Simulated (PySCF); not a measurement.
Finite-field polarisability of N⁺ (nitrogen, charge +1)

[He] 2s2 2p2, high-spin 3P determinant. Calculation: PySCF 2.14, in aug-cc-pVQZ; the non-relativistic Hamiltonian (point nucleus). Frozen: 1s2. Energy changes in a uniform field (μhartree):

```json
{"axis": "x", "F (au)": "0.0071", "HF": "-100.785", "MP2": "-90.600", "CCSD": "-92.185", "CCSD(T)": "-92.291"}
{"axis": "x", "F (au)": "0.0142", "HF": "-403.132", "MP2": "-362.515", "CCSD": "-368.796", "CCSD(T)": "-369.218"}
{"axis": "y", "F (au)": "0.0072", "HF": "-100.980", "MP2": "-96.605", "CCSD": "-95.568", "CCSD(T)": "-95.608"}
{"axis": "y", "F (au)": "0.0144", "HF": "-403.966", "MP2": "-386.499", "CCSD": "-382.352", "CCSD(T)": "-382.514"}
```

By symmetry the remaining axis equals y.

Derive α along x at CCSD(T) from the two fields.

With ΔE = −αF²/2 − γF⁴/24, α = −(16 ΔE(F) − ΔE(2F))/(6F²) = 3.661 bohr³.

And the mean polarisability at each level?

The components xx, yy, zz at CCSD(T) are 3.661, 3.688, 3.688, the third axis being equal by symmetry to one of the two computed. Means: HF 3.930, MP2 3.683, CCSD 3.677, CCSD(T) 3.679 bohr³.
